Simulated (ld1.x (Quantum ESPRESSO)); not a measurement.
Transferability test, ultrasoft potential for Am (Z = 95)

ld1.x (Quantum ESPRESSO) 7.5 input, shortened:

```
&input
   title='Am', zed=95., rel=1, dft='PBE', iswitch=3,
   config='[Rn] 5f7 6d0 7s1.5 7p0.5'
 /
 &inputp
   pseudotype=3, tm=.true., lloc=-1, rcloc=3.10,
   nlcc=.true.
 /
8
6S  1  0   2.00   0.00  1.75  1.95  0.0
7S  2  0   1.50   0.00  1.75  1.95  0.0
6P  2  1   6.00   0.00  2.25  2.55  0.0
7P  3  1   0.50   0.00  2.25  2.55  0.0
6D  3  2   0.00   0.00  2.90  3.50  0.0
6D  3  2   0.00   1.00  2.90  3.50  0.0
5F  4  3   7.00   0.00  1.30  1.35  0.0
5F  4  3   0.00   0.60  1.30  1.35  0.0
 &test
   configts(1)='5f7 6s2 6p6 6d0 7s1.5 7p0.5'
 /
```

Energies are relative to the spin-unpolarised reference configuration 5f7 6s2 6p6 6d0 7s1.5 7p0.5; without spin polarisation the order of configurations can differ from experiment.

Its overlap operator is not positive definite in a basis up to 400 Ry (lowest eigenvalue d -1.08), so the file is unfit for use: the generalised eigenproblem breaks down once the basis is large enough, and its test numbers describe a broken file.

```
  valence configuration  charge  ΔE all-electron (eV)  error AE − PS (meV)
5f7 6s2 6p6 6d0 7s2 7p0       0                -1.499                 -261
5f7 6s2 6p6 6d0 7s1 7p0      +1                 4.892                 +406
5f7 6s2 6p6 6d0 7s0 7p0      +2                16.768                +1682
5f7 6s2 6p6 6d1 7s1 7p0       0                 1.220                 +749
5f6 6s2 6p6 6d0 7s2 7p0      +1                 6.424                -1531
5f8 6s2 6p6 6d0 7s0 7p0      +1                 6.508                +1610
5f7 6s2 6p6 6d0 7s0 7p1      +1                 8.895                +1107
```

Levels in the configuration 5f6 6s2 6p6 6d0 7s2 7p0:

```tsv
level	all-electron (eV)	pseudo (eV)
5f	-13.681	-15.145
6s	-61.799	-63.193
6p	-32.969	-34.200
7s	-10.371	-9.423
```

These tests converged, but a pseudo level misses the all-electron one widely, so the file describes the atom poorly there or has found another state: 5f7 6s2 6p6 6d0 7s2 7p0: 5f by 1.1 eV.

An occupied level of the Bessel-basis test differs from the generator's by 0.29 Ry, so cutoffs and ghosts were not judged.  The potential misses its own reference levels by up to 1.0 eV, so it is not fit for use.

The run behind this needed 4 s (wall time) on one thread (processor not recorded).
